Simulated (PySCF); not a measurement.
**Does the structure fit the spectrum?**

A compound C5H11FO3Si gives the data below (simulated from a calculation) and was assigned the structure `CCO[Si@H]1OC[C@H](F)CO1`.

$^{13}$C{$^{1}$H} NMR (computed): δ 81.7 (CH2), 69.4 (CH2, 2C), 51.9 (CH3), 36.0 (CH2).

$^{1}$H NMR (400 MHz, computed): δ 4.66 (m, 2H), 4.54 (m, 2H), 4.41 (m, 2H), 3.83 (s, 3H), 2.20 (m, 1H), 1.27 (m, 1H).

PySCF calculation with structure optimised with GFN2-xTB and σ from GIAO-PBE0/pcSseg-1; isolated molecule, rapidly exchanging positions averaged, no relativistic terms, one computed conformer.

δ = σ(ref) − σ, references computed at the same level: TMS for $^{1}$H (31.72 ppm) and $^{13}$C (186.93 ppm).

(1) Compare with the shifts computed for the proposed structure, pairing carbons in order of shift.

(2) Which isomer fits?

## Answers

(1) Atoms are numbered as in `[CH3:1][CH2:2][O:3][Si@H:4]1[O:5][CH2:6][C@H:7]([F:8])[CH2:9][O:10]1` (H(Xn): hydrogen on atom n).

```tsv
atom	computed for proposal	given list	difference
C7	88.2	81.7	+6.5
C6	68.7	69.4	-0.7
C9	68.7	69.4	-0.7
C2	60.1	51.9	+8.2
C1	20.0	36.0	-16.0
```

The rms difference is 8.6 ppm and the largest -16.0 ppm at C1 (methyl carbon). The carbon types in order of shift don't match either: CH, CH2, CH2, CH2, CH3 for the proposal against CH2, CH2, CH2, CH3, CH2 in the data. The proposal doesn't fit.

(2) `C1O[Si](OC)(CF)OCC1`.

1. Carbon types of the structure: 4 × CH2, 1 × CH3, which accounts for all hydrogens.
2. δC 81.7: sp3 CH2 bonded to F and Si; the inductive effect lowers its shielding.
3. δC 69.4: sp3 CH2 bonded to O; pulled downfield by the heteroatom.
4. δH 4.66: hydrogen on an sp3 CH2 bonded to F and Si; its carbon carries F, an electronegative neighbour.
5. δH 3.83: hydrogen on a methyl carbon bonded to O; its carbon carries O, hence the downfield position.

Other isomers checked: CO[C@@H](C(C)=O)[Si@H](F)OC (rms 60.1 ppm).

This is the structure that produced the data.

Splittings by $^{19}$F in the carbon and heteronuclear signals aren't shown, as no couplings were computed. Shifts are as computed. Against solution values, carbons near 30 ppm lie about +3 ppm off and those near 130 ppm about +5 ppm. Of 1309 compounds with measured shifts, 239 miss one by over three times the rms of a fit or turn the order of signals round; such compounds aren't used in these exercises. No couplings were computed; multiplicities are counted from neighbouring protons, with m where these are inequivalent, close in shift, in a saturated or five-membered ring or joined by F or P, and br s for small geminal =CH2 splittings.

Cost: 3 timed runs behind this (PBE0/pcSseg-1 NMR shielding; inputs of 21 atoms) took 86 s to 1.9 min of wall time each, on one thread of Arm Neoverse N1 or Intel Xeon at 2.7 GHz. The hosts were shared with other jobs, which can slow a run.
